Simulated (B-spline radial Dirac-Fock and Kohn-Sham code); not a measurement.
**Energy-loss ionisation edge N2 (4p1/2) of Bh**

System: neutral bohrium in the configuration [Rn] 5f14 6d5 7s2 (predicted ground configuration). Calculated with a radial B-spline solver, using the first Born approximation with generalised oscillator strengths from a Dirac-Hartree-Slater potential (longitudinal and transverse terms; continuum final states only, so no white lines or fine structure). The edge is taken at 2291.1 eV (orbital energy of the model).

The run's input, task.json:

```json
{"items": [{
  "Z": 107,
  "q": 0,
  "cfg": [[1, 0, 2], [2, 0, 2], [2, 1, 6], [3, 0, 2], [3, 1, 6], [3, 2, 10], [4, 0, 2], [4, 1, 6], [4, 2, 10], [4, 3, 14], [5, 0, 2], [5, 1, 6], [5, 2, 10], [5, 3, 14], [6, 0, 2], [6, 1, 6], [6, 2, 5], [7, 0, 2]],
  "A": 270,
  "rrms": 5.9733,
  "do": "eels",
  "beams": [[60, 5], [60, 20], [60, 50], [80, 5], [80, 50], [80, 100], [100, 5], [100, 20], [120, 5], [120, 100], [200, 5], [200, 10], [300, 5], [300, 20]]
}]}
```

Command: `python xray2_run.py task.json out`

Generalised oscillator strength df/dE of the whole subshell in 10⁻³ per eV, against momentum transfer:

| q (1/a₀) | 80 eV above | 100 eV above | 200 eV above | 300 eV above |
| --- | --- | --- | --- | --- |
| 0.0400 | 0.0833 | 0.0833 | 0.0832 | 0.0824 |
| 0.0695 | 0.0833 | 0.0833 | 0.0832 | 0.0825 |
| 0.121 | 0.0833 | 0.0833 | 0.0832 | 0.0825 |
| 0.210 | 0.0835 | 0.0835 | 0.0833 | 0.0826 |
| 0.365 | 0.0839 | 0.0840 | 0.0837 | 0.0830 |
| 0.634 | 0.0853 | 0.0853 | 0.0850 | 0.0842 |
| 1.10 | 0.0892 | 0.0894 | 0.0889 | 0.0880 |
| 1.91 | 0.101 | 0.102 | 0.102 | 0.0999 |
| 3.33 | 0.134 | 0.142 | 0.146 | 0.140 |
| 5.78 | 0.214 | 0.252 | 0.281 | 0.265 |
| 10.0 | 0.285 | 0.347 | 0.417 | 0.411 |
| 17.5 | 0.0979 | 0.113 | 0.138 | 0.145 |
| 30.3 | 0.00338 | 0.00362 | 0.00415 | 0.00443 |

As q goes to zero the values tend to the optical oscillator strength. At 300 eV above the edge the largest value on this grid is at q = 10.0 per a₀; a free electron at rest would take up the loss of 2591 eV at q = 13.8 per a₀, where the Bethe ridge forms once the loss is well above the edge energy.
